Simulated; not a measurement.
A set of 12 reactions (group exchange), with CCSD(T)/CBS values in kJ/mol:

```tsv
reaction	ΔE
`O/C=C(/Cl)[SeH]` + `C[O][GeH]([F])[Cl]` → `C[O][Ge]([F])([Cl])[SeH]` + `O/C=C\Cl`	-130.7
`C#[C][GeH]([CH3])[F]` + `BC=C` → `[BH2][GeH]([CH3])[F]` + `C#CC=C`	66.8
`C#C[NH][SnH3]` + `CC(F)[SiH3]` → `F[CH]([SiH3])[SnH3]` + `C#CNC`	74.9
`FCC1CC1` + `C[SiH2]N` → `N[SiH2]CCF` + `C1CC1`	16.4
`F[Si](F)([SeH])[SeH]` + `BN[SiH3]` → `[SiH3]NB[SeH]` + `F[SiH](F)[SeH]`	-1.5
`C=[C]([AlH2])C(C)=N` + `BO` → `O[BH][AlH2]` + `C=CC(C)=N`	48.1
`[GaH2][NH][SiH2][SiH2][GeH3]` + `[SiH3][GeH3]` → `[GeH3][SiH2][SiH2][SiH2][GeH3]` + `[NH2][GaH2]`	35.8
`C[O][Al]([F])[SH]` + `BNC=C=C` → `B[NH][Al]([F])[SH]` + `C=C=COC`	69.6
`[NH2][AlH][CH]([SiH3])Cl` + `C=C[SiH](F)F` → `F[SiH](F)/C=C\[SiH3]` + `[NH2][AlH][CH2]Cl`	14.2
`[GaH2][SeH]` + `[CH3][AlH][O][SiH3]` → `[CH3][AlH][O][SiH2][GaH2]` + H₂Se	115.4
`C=C[SiH3]` + `CS[SiH](Cl)Cl` → `C=C[SiH2]S[SiH](Cl)Cl` + CH₄	-129.9
`C=C[SiH2][SiH2]O` + `[SiH3]Cl` → `O[SiH2][SiH2][SiH2]Cl` + `C=C`	-6.4
```

Program: an electronic-structure code. Geometries: PBE0-D4/def2-TZVP. ΔE: electronic, gas phase. CCSD(T)/CBS is the MP2 limit (def2-TZVPP, def2-QZVPP) plus CCSD(T) − MP2 in def2-TZVPP, frozen cores. This one scheme is used for every species. Double bonds are as drawn, so ΔE can hold a change between cis and trans. DFT in def2-TZVPP. Elements past krypton have def2 core potentials. For Ga, Ge, Se, Sn outer-core shells are correlated without core-valence functions, which leaves a few kJ/mol of doubt a bond. Scalar relativity is left out up to krypton. One conformer a species, not always the lowest. Close contacts that the SMILES don't draw, and that count in the energies: H···Al 2.02 Å in `B[NH][Al]([F])[SH]`; Cl···Al 2.70 Å in `[NH2][AlH][CH2]Cl`.

**Question.** Give the mean, mean absolute and largest difference (level minus CCSD(T)/CBS, kJ/mol) for: PBE-D4, r2SCAN-D4, PBE0-D4, ωB97X-V, ωB97M-V, r2SCAN, PBE0, MP2/def2-TZVPP, CCSD(T)/def2-TZVPP, HF/def2-QZVPP, MP2/def2-QZVPP, SCS-MP2/def2-QZVPP, HF/CBS(def2), MP2/CBS(def2). (Best estimate.)

**Answer.** The calculation gave: 
```json
{"level": "PBE-D4", "mean": "-6.9", "mean absolute": "7.5", "largest": "-16.9"}
{"level": "r2SCAN-D4", "mean": "-3.0", "mean absolute": "3.1", "largest": "-9.0"}
{"level": "PBE0-D4", "mean": "-4.9", "mean absolute": "5.2", "largest": "-11.1"}
{"level": "ωB97X-V", "mean": "-0.6", "mean absolute": "1.8", "largest": "4.5"}
{"level": "ωB97M-V", "mean": "0.6", "mean absolute": "2.2", "largest": "3.7"}
{"level": "r2SCAN", "mean": "-2.7", "mean absolute": "2.9", "largest": "-9.1"}
{"level": "PBE0", "mean": "-4.3", "mean absolute": "5.7", "largest": "-12.4"}
{"level": "MP2/def2-TZVPP", "mean": "3.5", "mean absolute": "5.1", "largest": "10.2"}
{"level": "CCSD(T)/def2-TZVPP", "mean": "0.4", "mean absolute": "1.8", "largest": "5.4"}
{"level": "HF/def2-QZVPP", "mean": "6.8", "mean absolute": "9.0", "largest": "24.6"}
{"level": "MP2/def2-QZVPP", "mean": "3.4", "mean absolute": "4.8", "largest": "10.7"}
{"level": "SCS-MP2/def2-QZVPP", "mean": "4.2", "mean absolute": "4.5", "largest": "8.9"}
{"level": "HF/CBS(def2)", "mean": "6.8", "mean absolute": "9.0", "largest": "24.7"}
{"level": "MP2/CBS(def2)", "mean": "3.0", "mean absolute": "4.5", "largest": "10.8"}
```

The largest T1 diagnostic in the set is 0.014, for `[NH2][GaH2]` (customary mark 0.02).

CCSD(T)/CBS is a level of theory with its own doubt, and the functionals carry their triple-zeta basis error, so these figures describe this set and don't rank the functionals.

Wall-clock times of runs on species here (3 to 17 atoms): PBE-D4/def2-TZVPP single point (48 runs), 0.3 to 10 s each on 2 to 4 threads, plus one NVIDIA H100 GPU for 6 of the runs; r2SCAN-D4/def2-TZVPP single point (48 runs), 0.6 to 12 s each on 2 to 4 threads, plus one NVIDIA H100 GPU for 6 of the runs; B97M-V/def2-TZVPP single point (35 runs), 1 to 27 s each on 2 to 4 threads, plus one NVIDIA H100 GPU for 3 of the runs; CCSD(T)/def2-QZVPP single point (7 runs), 4.8 to 37 s each on 2 to 4 threads, plus one NVIDIA H100 GPU for 2 of the runs; PBE0-D4/def2-TZVP relaxation (47 runs), 0.85 s to 1.9 min each on 2 to 4 threads, plus one NVIDIA H100 GPU for 7 of the runs; PBE0-D4/def2-TZVP vibrational analysis (34 runs), 1.7 s to 8.4 min each on 2 to 4 threads, plus one NVIDIA H100 GPU for 2 of the runs. They ran on various AMD EPYC, Arm Neoverse and Intel Xeon processors (where recorded). Some hosts and some GPUs were shared, and the program was a development build.
